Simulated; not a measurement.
C2H5BO, SMILES `OC1BC1`. Total charge 0; spin multiplicity 1. The geometry is a stationary point of PBE0-D4/def2-TZVP. It is one conformer, not always the lowest.

```xyz
9

O    -0.820   -0.277   -1.482
C    -0.373    0.385   -0.336
B     1.113    0.508   -0.019
C     0.228   -0.363    0.867
H    -1.651   -0.712   -1.269
H    -1.005    1.212   -0.003
H     2.210    0.801   -0.355
H     0.466   -1.423    0.747
H    -0.169   -0.130    1.849
```

What is the dipole moment at PBE/def2-TZVPP? (Estimate.)

Computed: 1.79 D, with components (-1.04, -0.28, 1.43) D in this frame, pointing from negative to positive charge.

And with r2SCAN, B3LYP, ωB97M-V? (Best estimate.)

The calculation gave: r2SCAN 1.79 D, B3LYP 1.77 D, ωB97M-V 1.77 D.

Give the Mulliken charges with PBE, r2SCAN, ωB97M-V in def2-TZVPP. (Best estimate.)

The program gave:
| atom | PBE | r2SCAN | ωB97M-V |
| --- | --- | --- | --- |
| O1 | -0.29 | -0.35 | -0.31 |
| C2 | -0.01 | 0.06 | -0.02 |
| B3 | -0.01 | 0.04 | -0.02 |
| C4 | -0.21 | -0.21 | -0.28 |
| H5 | 0.18 | 0.20 | 0.17 |
| H6 | 0.09 | 0.07 | 0.10 |
| H7 | 0.04 | 0.04 | 0.12 |
| H8 | 0.10 | 0.09 | 0.12 |
| H9 | 0.10 | 0.08 | 0.11 |

B3LYP here is the variant with VWN-RPA as its local correlation; programs differ in this.

Wall-clock times of runs on this molecule (9 atoms): PBE0-D4/def2-TZVPP single point, 2.7 s; B97M-V/def2-TZVPP single point, 9 s; wB97M-V/def2-TZVPP single point, 10 s; PBE0-D4/def2-TZVP relaxation, 24 s; PBE0-D4/def2-TZVP vibrational analysis, 1.7 min. They ran on 2 threads of Arm Neoverse V1. The hosts were shared with other jobs. The program was a development build.
